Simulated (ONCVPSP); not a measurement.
Ra (Z = 88): one change to an ONCV potential, before and after

- Element: radium (Ra)
- Generator: ONCVPSP 4.0.1
- Type: optimised norm-conserving Vanderbilt (ONCV)
- Functional: PBE
- Relativity: scalar-relativistic
- Frozen core: [Xe] 4f14 5d10 6s2
- Valence charge: 8
- Reference configuration: 6p6 7s2
- Partial waves: 7s: rc 4.00 bohr, ncon 3, nbas 8, qcut 1.5 1/bohr, 2 projectors, debl 1.8 Ha; 6p: rc 3.20 bohr, ncon 4, nbas 8, qcut 4.4 1/bohr, 1 projector; d scattering state at 0.16 Ha: rc 3.90 bohr, ncon 4, nbas 9, qcut 2.2 1/bohr, 3 projectors, debl 1.9 Ha
- Local potential: polynomial inside 3.15 bohr (lpopt 4, dvloc0 -1 Ha)
- Core correction: Teter function, fcfact 3.25, rcfact 1.4

In the d channel the program set the typed energies aside and used 0.050, 1.950, 3.850 Ha.

Change: core correction Teter function, fcfact 2.5, rcfact 1.4.

Cutoffs: the cutoffs (Ha) at which the residual kinetic energy of the hardest occupied pseudo-wave falls to 1 and 0.1 mHa per electron; they do not see the model core or the augmentation charge, which bear on the density cutoff. Errors are all-electron minus pseudo energies relative to the spin-unpolarised reference configuration.

**Question.** Predict the effect on cutoff, ghosts and configuration errors.

**Answer.** The potential gets neither clearly harder nor softer (3.6 Ha and 6.4 Ha → 3.6 Ha and 6.4 Ha); of the 4 tests that both files solve, the error grows in 1 and shrinks in 1 by more than 15 % and 0.3 meV (median size 2.8 → 2.0 meV); neither file shows a bound ghost. A model core, the more so a compact one, raises the density cutoff, which this test does not measure.

```csv
quantity,base,changed
"cutoff, loose",3.6 Ha,3.6 Ha
"cutoff, tight",6.4 Ha,6.4 Ha
bound ghosts,none,none
GHOST(+) flags under 300 eV,s at 20.7 eV,s at 20.7 eV
"error for 6p6 7s1, meV [ΔE 5.45 eV]",+2.5,+2.9
"error for 6p6 7s0, meV [ΔE 15.59 eV]",-3.1,+1.1
"error for 6p6 7s1.5, meV [ΔE 2.17 eV]",+0.6,+0.7
"error for 6p6 7s1 7p1, meV [ΔE 2.34 eV]",+102,+103
s: phases at 4.05 bohr within 0.05 rad from the reference energy up to (Ha; the scan ends near 5),n/a,n/a
p: phases at 3.25 bohr within 0.05 rad from the reference energy up to (Ha; the scan ends near 5),-0.1,-0.1
d: phases at 3.96 bohr within 0.05 rad from the reference energy up to (Ha; the scan ends near 5),0.7,0.7
"rms error of d²Exc/dni dnj with the model core, mHa",0.51,0.76
```

Base: The cutoffs count occupied waves only; projector 2 of the s channel, the hardest unoccupied one, needs 17 Ha at the loose tolerance. Changed file: The cutoffs count occupied waves only; projector 2 of the s channel, the hardest unoccupied one, needs 17 Ha at the loose tolerance.

Time and hardware: of two timed runs behind this, the shorter needed 4.3 s of wall time and the longer 4.4 s, on one thread (processor not recorded).
